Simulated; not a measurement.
All-electron atom: Pu IV in [Rn] 5f5.

All-electron calculation, Dirac Kohn-Sham, PBE, spin-unpolarised, spherical densities, point nucleus; open shells fill j = l - 1/2 first. Program: a radial shooting solver on a logarithmic mesh with Libxc functionals.

Energy parts (eV):
| part | energy |
|---|---|
| total | -807924.66 |
| kinetic | 1004088.17 |
| electron-nucleus | -2096495.06 |
| Hartree | 298025.26 |
| exchange-correlation | -13543.04 |

Orbitals (lengths in bohr, moments of r in powers of bohr; <r^-3> diverges for s and p1/2):
orbital  occ.  eigenvalue (eV)  <r^-3>
1s1/2       2        -122129.7       -
2s1/2       2        -23015.04       -
2p1/2       2        -22200.76       -
2p3/2       4        -17935.72   38220
3s1/2       2        -5868.356       -
3p1/2       2        -5499.799       -
3p3/2       4        -4511.393    9568
3d3/2       4        -3935.932    1706
3d5/2       6        -3738.007    1296
4s1/2       2        -1532.760       -
4p1/2       2        -1365.937       -
4p3/2       4        -1105.435    2555
4d3/2       4        -842.2854   429.4
4d5/2       6        -794.7493   317.3
4f5/2       6        -448.5812   79.37
4f7/2       8        -435.9621   74.07
5s1/2       2        -362.8099       -
5p1/2       2        -297.0965       -
5p3/2       4        -233.8430   617.6
5d3/2       4        -138.0472   86.67
5d5/2       6        -128.6302   63.06
6s1/2       2         -74.7756       -
6p1/2       2         -55.4745       -
6p3/2       4         -44.8911   99.51
5f5/2       5         -28.4547   7.485
5f7/2       0         -27.3284   6.799

The highest occupied level is 5f5/2 at -28.455 eV. Summed over all electrons, <r^2> = 51.18 bohr^2, which gives a Langevin (diamagnetic) susceptibility term of -40.5 x 10^-6 cm^3/mol. The density falls to 0.001 e/bohr^3 at r = 3.53 bohr.

Cost: the calculation behind this needed 0.23 s of wall time on one thread (processor not recorded).
